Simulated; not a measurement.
All-electron atom: Al4+ in [He] 2s2 2p5 (the NIST ground configuration).

Calculated with a radial shooting solver on a logarithmic mesh with Libxc functionals: scalar-relativistic Kohn-Sham, SCAN, spin-polarised, spherical densities, finite nucleus; open shells are filled with parallel spins first; meta-GGA in the generalised Kohn-Sham scheme; Fermi nuclear charge, rms radius 3.061 fm.

Energy parts (hartree):
part                      energy
total                 -236.41428
kinetic                236.95549
electron-nucleus      -542.44598
Hartree                 85.81625
exchange-correlation   -16.74004

Orbitals (lengths in bohr, moments of r in powers of bohr; <r^-3> diverges for s and p1/2):
orbital  occ.  eigenvalue (hartree)    <r^2>     <r>  <r^-3>  <1/r>
1s up       1             -58.86532  0.01946  0.1202       -  12.63
1s down     1             -58.78784  0.01940  0.1200       -  12.64
2s up       1              -6.67124   0.4277  0.5999       -  2.440
2s down     1              -6.53798   0.4338  0.6040       -  2.419
2p up       3              -5.22688   0.3935  0.5618   39.92  2.328
2p down     2              -5.06817   0.4040  0.5687   39.12  2.305

The highest occupied level is 2p down at -137.91 eV. For comparison, the ionisation energy in NIST's Atomic Spectra Database is 153.83 eV (semi-empirical). In exact Kohn-Sham theory the highest level is minus the ionisation energy, but local and semilocal functionals leave it too shallow, through self-interaction and a potential that decays too fast; potentials with the right tail come closer. The spin density at the nucleus is -0.234 e/bohr^3 (1s -1.354, 2s 1.120). Summed over all electrons, <r^2> = 2.889 bohr^2, which gives a Langevin (diamagnetic) susceptibility term of -2.29 x 10^-6 cm^3/mol.

The run behind this took 0.17 s of wall time on one thread (processor not recorded).
